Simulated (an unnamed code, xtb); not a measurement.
One start relaxed at several levels (xtb for GFN2-xTB, else the unnamed code in def2-TZVP; correlated levels with the program's default frozen cores; the unnamed code runs restricted): CH7NSi (intended: SMILES NC[SiH3]), force-field geometry of the drawing.

```xyz
10

N     -0.5526     1.2641    -0.5852
C      0.3653     0.1321    -0.5658
Si     0.1586    -0.8304     1.0251
H     -0.3440     1.8263    -1.4417
H     -1.5240     0.8942    -0.7036
H      0.1702    -0.5383    -1.4311
H      1.4123     0.4993    -0.6203
H      1.0995    -1.9601     1.0379
H     -1.2186    -1.3379     1.1150
H      0.4334     0.0506     2.1697
```
Charge 0, spin multiplicity 1.

MP2 started from a stationary point reached with PBE0/def2-TZVP. Bonds are judged by distance (1.2 times the sum of covalent radii, 1.32 for bridging hydrogen, 1.5 where pieces are held stiffly; atoms across a flat four-ring of two O, N, S or halogen bridges, and doubly bridged s-block atoms, are not joined).

| level | first stationary point | lowering from it (kcal/mol) | final structure | point group | C–N bonds (Å) | C–Si bonds (Å) | C–H bonds (Å) | lowest mode (cm⁻¹) | rough cost (core-s, shared machine) |
|---|---|---|---|---|---|---|---|---|---|
| GFN2-xTB | minimum | 0.0 | same bonds | C1 | 1.459 | 1.906 | 1.093 to 1.102 | 122 | - |
| PBE | minimum | 0.0 | same bonds | C1 | 1.471 | 1.897 | 1.103 to 1.110 | 152 | 200 |
| PBE0 | minimum | 0.0 | same bonds | C1 | 1.458 | 1.884 | 1.095 to 1.102 | 156 | 200 |
| MP2 | minimum | 0.0 | same bonds | C1 | 1.470 | 1.885 | 1.094 to 1.099 | 169 | 500 (from a pre-relaxed start) |

GFN2-xTB: Another start of this set ends 0.33 kcal/mol lower at this level (same bonds; that end against this one: another conformation, H–N–C–Si torsions 59° against 63/178°; Cs).
